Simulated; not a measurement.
Problem. Coulomb parameter of the 5f shell of neutral neptunium in the model configuration [Rn] 5f3 6d1 7s2 7p1, as a second difference U = [E(n + 0.5) + E(n - 0.5) - 2 E(n)] / (0.5)^2 with all orbitals relaxed. "Bare": the charge of the atom changes with n. "Screened": the 7p shell takes up the change at fixed total charge, which measures U(5f,5f) + U(7p,7p) - 2 U(5f,7p). Method: scalar-relativistic Kohn-Sham, LDA (Slater exchange, Perdew-Wang correlation), spin-unpolarised, spherical densities, point nucleus; computed with a radial shooting solver on a logarithmic mesh with Libxc functionals. Estimate both.

Solution. U(bare) = 10.680 eV, U(screened by 7p) = 5.320 eV, against the Slater integral F0(5f,5f) = 18.842 eV with frozen orbitals. The step up makes a negative ion, whose loosely bound charge lowers the bare value.

Time and hardware: 5 timed runs behind this took 0.21 to 0.23 s of wall time each (median 0.22 s), on one thread (processor not recorded).
